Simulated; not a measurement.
A set of 12 reactions (substitution), with CCSD(T)/CBS values in kJ/mol:

```tsv
reaction	ΔE
`CO[CH](C)[AlH2]` + `S[SiH2][SeH]` → `CS[SiH2][SeH]` + `CO[CH2][AlH2]`	6.3
`CN(C)BS` + `[NH2][ZnH]` → `C[NH][ZnH]` + `CNBS`	23.6
`CN(C)BS` + `FC1NCO1` → `CN1COC1F` + `CNBS`	-9.3
`C[CH](C)[Al]([F])[F]` + `CC(C)(C)N` → `CC(C)NC(C)(C)C` + `[F][AlH][F]`	51.0
`C[CH](C)[Al]([F])[F]` + `[CH3][SnH]([NH2])[OH]` → `C[O][SnH]([CH3])[NH2]` + `C[CH2][Al]([F])[F]`	50.4
`CC(C)C(C)C(C)(C)C` + H₂S → `CC(C)C(C)S` + `CC(C)C`	-3.3
`C[CH](C)[Al]([F])[F]` + `[OH][SnH]([OH])[Br]` → `C[O][SnH]([OH])[Br]` + `C[CH2][Al]([F])[F]`	49.4
`C[CH](C)[Al]([F])[F]` + `[NH2][Ge]([Cl])([Cl])[Cl]` → `CC(C)[NH][Ge]([Cl])([Cl])[Cl]` + `[F][AlH][F]`	34.2
`CO[CH](C)[AlH2]` + `NC(O)O` → `COC(N)O` + `CO[CH2][AlH2]`	44.8
`CC(C)(C)[NH][Ga]([Cl])[Cl]` + `[OH][Ga]([F])[Cl]` → `CC(C)(C)[O][Ga]([F])[Cl]` + `[NH2][Ga]([Cl])[Cl]`	1.4
`C[O][GeH2][O]C` + `NB(Cl)Cl` → `CNB(Cl)Cl` + `C[O][GeH2][OH]`	-19.7
`CN(C)BS` + `CC(C)S` → `CSC(C)C` + `CNBS`	-19.3
```

Isolated molecules relaxed with PBE0-D4/def2-TZVP; ΔE leaves out vibrations. CBS: MP2 limit from def2 TZ/QZ plus the TZ coupled-cluster correction, frozen cores. This one scheme is used for every species. DFT in def2-TZVPP. B3LYP here is the variant with VWN-RPA as its local correlation; programs differ in this. Elements past krypton have def2 core potentials. For Br, Ga, Ge, Se, Sn outer-core shells are correlated without core-valence functions, which leaves a few kJ/mol of doubt a bond. Scalar relativity is left out up to krypton. One conformer a species, not always the lowest.

Problem. Give the mean, mean absolute and largest difference (level minus CCSD(T)/CBS, kJ/mol) for: PBE-D4, r2SCAN-D4, PBE0-D4, B3LYP-D4, PBE, r2SCAN, PBE0, B3LYP, MP2/def2-TZVPP, SCS-MP2/def2-TZVPP, CCSD(T)/def2-TZVPP, SCS-MP2/def2-QZVPP, MP2/CBS(def2), CCSD/CBS(def2). (An estimate is asked.)

Solution. The calculation gave: 
```
             level  mean  mean absolute  largest
            PBE-D4  -0.4            3.1    -10.3
         r2SCAN-D4  -0.9            3.6      7.1
           PBE0-D4  -0.5            2.2     -7.5
          B3LYP-D4  -2.7            4.2     -8.9
               PBE  -1.4            6.1    -23.4
            r2SCAN  -1.1            4.9    -12.4
              PBE0  -1.4            5.2    -19.6
             B3LYP  -4.4            9.2    -27.9
    MP2/def2-TZVPP   1.9            2.7      6.8
SCS-MP2/def2-TZVPP  -0.6            1.7     -3.7
CCSD(T)/def2-TZVPP   0.4            2.1      4.7
SCS-MP2/def2-QZVPP  -0.9            1.4     -4.2
     MP2/CBS(def2)   1.4            2.7      5.9
    CCSD/CBS(def2)  -0.8            1.4     -3.5
```

The largest T1 diagnostic in the set is 0.016, for `[NH2][ZnH]` (customary mark 0.02).

CCSD(T)/CBS is a level of theory with its own doubt, and the functionals carry their triple-zeta basis error, so these figures describe this set and don't rank the functionals.

Wall times of runs on species here (3 to 29 atoms): PBE-D4/def2-TZVPP single point (37 runs), 0.2 to 12 s each on 2 to 6 threads, plus one NVIDIA H100 GPU for 7 of the runs; r2SCAN-D4/def2-TZVPP single point (37 runs), 0.45 to 13 s each on 2 to 6 threads, plus one NVIDIA H100 GPU for 7 of the runs; B3LYP-D4/def2-TZVPP single point (37 runs), 0.25 to 13 s each on 2 to 6 threads, plus one NVIDIA H100 GPU for 7 of the runs; MP2/def2-QZVPP single point (33 runs), 3.5 to 71 s each on 2 to 6 threads, plus one NVIDIA H100 GPU for 9 of the runs; PBE0-D4/def2-TZVP relaxation (37 runs), 0.6 s to 1.8 min each on 2 to 6 threads, plus one NVIDIA H100 GPU for 9 of the runs; PBE0-D4/def2-TZVP vibrational analysis (26 runs), 2.9 s to 7.5 min each on 2 to 5 threads, plus one NVIDIA H100 GPU for 2 of the runs. They ran on various AMD EPYC, Arm Neoverse and Intel Xeon processors (where recorded). Some hosts and some GPUs were shared, and the program was a development build.
